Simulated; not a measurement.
Computed with frozen-core CCSD(T)/cc-pVTZ // B3LYP-D3(BJ)/def2-TZVP.

Input:
```yaml
crystal:
  periodic: [false, false, false]
  atoms:
    - { symbol: B, position_ang: [1.47707, -0.987657, -0.195407] }
    - { symbol: B, position_ang: [0.121643, -0.074372, 0.01799] }
    - { symbol: C, position_ang: [-1.284732, -0.749577, 0.26271] }
    - { symbol: C, position_ang: [0.17848, 1.499726, -0.097774] }
    - { symbol: H, position_ang: [2.176212, -1.2907, 0.729018] }
    - { symbol: H, position_ang: [1.835258, -1.390631, -1.264212] }
    - { symbol: H, position_ang: [-1.803047, -0.7471, -0.706665] }
    - { symbol: H, position_ang: [-1.915341, -0.171125, 0.943853] }
    - { symbol: H, position_ang: [-1.261615, -1.787392, 0.598922] }
    - { symbol: H, position_ang: [-0.483651, 1.994229, 0.619] }
    - { symbol: H, position_ang: [-0.21082, 1.753641, -1.09397] }
    - { symbol: H, position_ang: [1.171017, 1.947578, -0.027527] }
basis:
  gaussian: { orbitals: cc-pVTZ }
correlation:
  method: ccsd_t
```

Output:

```
Functional definition: HF
1292 factors; integrals over basis functions are off by at most 1.0e-3 eV
mean field evaluation 1: about -3528.0312 eV, gradient 3.4e1 eV
mean field evaluation 2: about -3528.0300 eV, gradient 3.4e1 eV
mean field evaluation 4: about -3531.3592 eV, gradient 3.2e0 eV
mean field evaluation 8: about -3531.4059 eV, gradient 9.4e-2 eV
mean field evaluation 16: about -3531.4085 eV, gradient 3.7e-1 eV
mean field -3531.40596981 eV, -129.7767757178 hartree, gradient 5.5e-6 eV, S^2 0.000000; 0 other end points of the search recorded, 0 dependent functions left out
4 core orbitals not correlated
reference -3531.40596981 eV, -129.7767757178 hartree; 11, 11 occupied and 217, 217 virtual orbitals, 1292 factors
second order -15.13730122 eV of doubles, -0.00000000 eV of singles
cycle   1  -16.14592977 eV  change    -1.0e0 eV  update   8.0e-2
cycle   2  -16.56480995 eV  change   -4.2e-1 eV  update   2.4e-2
cycle   3  -16.61686123 eV  change   -5.2e-2 eV  update   9.5e-3
cycle   4  -16.61272627 eV  change    4.1e-3 eV  update   2.8e-3
cycle   5  -16.61200106 eV  change    7.3e-4 eV  update   1.3e-3
cycle   6  -16.61187634 eV  change    1.2e-4 eV  update   4.5e-4
cycle   7  -16.61181745 eV  change    5.9e-5 eV  update   1.5e-4
cycle   8  -16.61184813 eV  change   -3.1e-5 eV  update   5.2e-5
cycle   9  -16.61185205 eV  change   -3.9e-6 eV  update   1.6e-5
perturbative correction -0.59907029 eV, -0.0220154269 hartree
Total energy: -3548.61689216 eV, -130.4092654478 hartree
```

Cost: roughly 4 core-minutes.
